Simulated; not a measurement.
Values are calculated unless marked as measured or tabulated.
Md2+, configuration [Rn] 5f11.75 6d1.25 (fractional occupations, a model configuration).

Level of theory: scalar-relativistic Kohn-Sham, PBE, spin-unpolarised, spherical densities, finite nucleus; Fermi nuclear charge, rms radius 5.89 fm (estimated from 0.836 A^(1/3) + 0.57 fm) (a radial shooting solver on a logarithmic mesh with Libxc functionals).

Energy parts (eV):
part                       energy
total                  -968922.94
kinetic                1190469.66
electron-nucleus      -2498005.51
Hartree                 353854.19
exchange-correlation    -15241.28

Orbitals (lengths in bohr, moments of r in powers of bohr; <r^-3> diverges for s and p1/2; r(max) is where P^2 peaks):
orbital   occ.  eigenvalue (eV)   <1/r>    r(max)      <r^2>  <r^-3>
1s           2        -146231.7   146.7  0.006776  0.0001988       -
2s           2        -28391.74   34.66   0.04154   0.002931       -
2p           6        -22719.31   27.27   0.03660   0.002774   71450
3s           2        -7390.740   12.64    0.1184    0.01883       -
3p           6        -5848.744   10.60    0.1237    0.02105   17990
3d          10        -4698.837   9.712    0.1016    0.01770    1817
4s           2        -1995.553   5.542    0.2626    0.08519       -
4p           6        -1493.831   4.740    0.2854     0.1023    4968
4d          10        -1055.595   4.273    0.2879     0.1105   465.6
4f          14        -615.2960   3.933    0.2458     0.1040   107.7
5s           2        -476.1536   2.572    0.5332     0.3454       -
5p           6        -314.6665   2.178    0.5981     0.4474    1295
5d          10        -163.6977   1.834    0.6654     0.6005   102.5
6s           2         -81.9072   1.096     1.112      1.649       -
6p           6         -44.1754  0.8412     1.354      2.657   198.9
5f       11.75         -26.3355   1.287    0.7977      1.295   13.01
6d        1.25         -14.9405  0.5114     1.974      7.090   6.667

The highest occupied level is 6d at -14.941 eV. Summed over all electrons, <r^2> = 56.40 bohr^2, which gives a Langevin (diamagnetic) susceptibility term of -44.7 x 10^-6 cm^3/mol. The electron density at the nucleus is 1.496e+07 e/bohr^3 (large components only).

The calculation behind this took 0.24 s of wall time on one thread (processor not recorded).
